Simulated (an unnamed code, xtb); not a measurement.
One start relaxed at several levels (xtb for GFN2-xTB, else the unnamed code in def2-TZVP; the unnamed code runs restricted): Cl2H5Si3 (charge +1), drawn as [SiH2+][Si@H](Cl)[SiH2]Cl.

```xyz
10

Cl     2.1195    -0.3880     1.7679
Cl    -1.4639     1.6282     1.5102
Si     0.2223     1.2797    -1.5744
Si    -0.8992     0.2378     0.0508
Si     0.4173    -1.3112     0.9727
H      0.7426     0.5113    -2.7149
H      0.4542     2.7292    -1.4926
H     -2.0970    -0.4047    -0.5096
H      0.8198    -2.2824    -0.0552
H     -0.3156    -1.9999     2.0452
```
Charge +1, spin multiplicity 1.

Bonds are judged by distance (1.2 times the sum of covalent radii, 1.32 for bridging hydrogen, 1.5 where pieces are held stiffly; atoms across a flat four-ring of two O, N, S or halogen bridges, and doubly bridged s-block atoms, are not joined).

```tsv
level	first stationary point	lowering from it (kcal/mol)	final structure	point group	Cl–Si bonds (Å)	Si–Si bonds (Å)	Si–H bonds (Å)	lowest mode (cm⁻¹)	rough cost (core-s, shared machine)
GFN2-xTB	minimum	0.0	same bonds	C1	2.010 to 2.016	2.392 to 2.398	1.458 to 1.478	21	-
PBE0-D3(BJ)	very flat minimum (lowest mode 16 cm⁻¹; its symmetry is not resolved)	0.0	…	…	…	…	…	16	1000
```

Question: Estimate the withheld PBE0-D3(BJ) entries.

Answer: 
- PBE0-D3(BJ), final structure: Cl[SiH]1[SiH2][Cl+][SiH2]1
- PBE0-D3(BJ), point group: Cs
- PBE0-D3(BJ), Cl–Si bonds (Å): 2.019 to 2.236
- PBE0-D3(BJ), Si–Si bonds (Å): 2.360
- PBE0-D3(BJ), Si–H bonds (Å): 1.476 to 1.478

GFN2-xTB: Another start of this set ends 3.29 kcal/mol lower at this level (bonds 2 Cl–Si, 5 H–Si, 2 Si–Si; C1).
PBE0-D3(BJ): Another start of this set ends 3.56 kcal/mol lower at this level (Cl[Si@H]1[SiH2][SiH2][Cl+]1; C1).
